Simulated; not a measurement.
```yaml
crystal:
  periodic: [false, false, false]
  atoms:
    - {symbol: Co, position_ang: [0.132872, 0.001492, 0.133182]}
    - {symbol: N, position_ang: [0.281488, -0.163347, 2.359475]}
    - {symbol: C, position_ang: [-0.173054, 1.094127, 2.964799]}
    - {symbol: C, position_ang: [-0.544984, -1.278899, 2.838450]}
    - {symbol: C, position_ang: [1.713929, -0.409046, 2.592868]}
    - {symbol: C, position_ang: [2.595757, 0.457571, 1.696699]}
    - {symbol: N, position_ang: [2.357894, 0.193203, 0.268360]}
    - {symbol: C, position_ang: [2.975087, -1.062368, -0.175308]}
    - {symbol: C, position_ang: [2.820025, 1.304736, -0.572963]}
    - {symbol: H, position_ang: [-0.089737, 1.061473, 4.078846]}
    - {symbol: H, position_ang: [-1.229725, 1.267017, 2.686461]}
    - {symbol: H, position_ang: [0.409205, 1.947719, 2.573955]}
    - {symbol: H, position_ang: [-0.468534, -1.402339, 3.946313]}
    - {symbol: H, position_ang: [-0.231059, -2.206268, 2.326138]}
    - {symbol: H, position_ang: [-1.598241, -1.083023, 2.561884]}
    - {symbol: H, position_ang: [1.905125, -1.480832, 2.385092]}
    - {symbol: H, position_ang: [1.988139, -0.236855, 3.663836]}
    - {symbol: H, position_ang: [3.669986, 0.300590, 1.967253]}
    - {symbol: H, position_ang: [2.376774, 1.529012, 1.876973]}
    - {symbol: H, position_ang: [4.089110, -1.016181, -0.098361]}
    - {symbol: H, position_ang: [2.693201, -1.250295, -1.228472]}
    - {symbol: H, position_ang: [2.597029, -1.913692, 0.418598]}
    - {symbol: H, position_ang: [3.926815, 1.441343, -0.503780]}
    - {symbol: H, position_ang: [2.540194, 1.094146, -1.622514]}
    - {symbol: H, position_ang: [2.298994, 2.229769, -0.266605]}
    - {symbol: O, position_ang: [-1.898332, -0.066255, 0.206209]}
    - {symbol: C, position_ang: [-2.658501, 0.850464, -0.252865]}
    - {symbol: C, position_ang: [-4.102943, 0.450287, -0.488477]}
    - {symbol: C, position_ang: [-2.252679, 2.178979, -0.541957]}
    - {symbol: C, position_ang: [-0.956402, 2.700615, -0.317258]}
    - {symbol: C, position_ang: [-0.684389, 4.159885, -0.629821]}
    - {symbol: O, position_ang: [0.036430, 2.041890, 0.151045]}
    - {symbol: H, position_ang: [-4.732659, 1.281935, -0.856229]}
    - {symbol: H, position_ang: [-4.130294, -0.380867, -1.223460]}
    - {symbol: H, position_ang: [-4.535969, 0.052506, 0.452343]}
    - {symbol: H, position_ang: [-3.013796, 2.867762, -0.934277]}
    - {symbol: H, position_ang: [-1.587605, 4.713976, -0.946939]}
    - {symbol: H, position_ang: [0.075697, 4.222173, -1.436860]}
    - {symbol: H, position_ang: [-0.244662, 4.655826, 0.259909]}
    - {symbol: O, position_ang: [0.174072, -2.039353, 0.059486]}
    - {symbol: C, position_ang: [-0.289192, -2.715103, -0.924315]}
    - {symbol: C, position_ang: [-0.580388, -4.175557, -0.635318]}
    - {symbol: C, position_ang: [-0.526588, -2.210567, -2.225033]}
    - {symbol: C, position_ang: [-0.257248, -0.882703, -2.646477]}
    - {symbol: C, position_ang: [-0.505169, -0.501199, -4.093898]}
    - {symbol: O, position_ang: [0.193937, 0.047971, -1.898673]}
    - {symbol: H, position_ang: [-0.896724, -4.742895, -1.530544]}
    - {symbol: H, position_ang: [0.319295, -4.655157, -0.197665]}
    - {symbol: H, position_ang: [-1.380624, -4.241118, 0.131639]}
    - {symbol: H, position_ang: [-0.913378, -2.912557, -2.976859]}
    - {symbol: H, position_ang: [-0.864721, -1.344379, -4.712905]}
    - {symbol: H, position_ang: [0.428011, -0.095256, -4.535865]}
    - {symbol: H, position_ang: [-1.251488, 0.319624, -4.126114]}
basis:
  gaussian: {orbitals: cc-pVDZ, fitting: {mean_field: def2-universal-jkfit}}
magnetization: {spin_polarized: true, initial_magnetization: 3}
hamiltonian: {xc: {name: HF}}
correlation: {method: mp2, frozen_orbitals: {Co: 9}}
```

```sh
$ dft run in.yaml --threads 2 --pin off --events-out ev --progress --plain --max-ram 32768MiB --backend cuda --devices 0, --max-vram 18GiB
```

It prints (some lines left out):

```
Functional definition: HF
Error: "frozen_orbitals" has no count for N
```

Problem. What is wrong with this run?

Solution. Frozen orbitals are typed for one element alone, and the program wants a count for each (the count typed has to fit that element's core, too). The input was rejected before any iteration.

The run behind this (53 atoms in its input) lasted 4.4 s of wall time on one NVIDIA H100 GPU, with 2 threads of AMD EPYC 7R13. The host and GPU were shared, and the program was a development build.
